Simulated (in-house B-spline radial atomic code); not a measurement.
Results of a calculation; reference values are marked as such.
C6 from the polarisability at imaginary frequency: Rf III (Rf2+)

HSE06 linear response of the closed shell [Rn] 5f14 7s2, from a B-spline radial code for spherical atoms; scalar-relativistic (spin-free one-electron X2C), finite nucleus, no spin-orbit coupling; shells from n = 5 respond.

The dispersion coefficient of two like species is C6 = (3/π) ∫ α(iu)² du from 0 to ∞.

| u (hartree) | α(iu) (bohr³) |
| --- | --- |
| 0 | 30.64 |
| 0.156 | 24.91 |
| 0.364 | 14.69 |
| 0.624 | 8.718 |
| 1.04 | 5.188 |
| 1.56 | 3.422 |
| 2.34 | 2.198 |
| 3.64 | 1.291 |
| 5.2 | 0.8024 |
| 7.79 | 0.4419 |
| 13 | 0.1909 |
| 26 | 0.05546 |

Question: Fit one oscillator, α(iu) = α(0)/(1 + u²/ω²), through u = 0.364 and estimate C6.

Answer: From α(0)/α(iu) − 1 = 30.64/14.69 − 1 = 1.0858, ω = u/√1.0858 = 0.3493 hartree (9.5 eV). London's formula gives C6 = (3/4) α(0)² ω = 0.75 × 30.64² × 0.3493 = 246 hartree·bohr⁶, and the oscillator holds f = α(0) ω² = 3.74 electrons, of a sum of oscillator strengths of 46.6.

Question: How does that compare with the full integral?

Answer: The program's quadrature over all excitations gives C6 = 269.4, so the single oscillator is off by -8.7 %. At the last point the fit gives α = 0.00553 against 0.0555: higher excitations, and deeper shells where there are any, keep the true curve higher at large u.

Run time: the calculation behind this took 3.7 s on one thread of Intel Xeon Platinum 8559C (Emerald Rapids). The host was shared with other jobs.
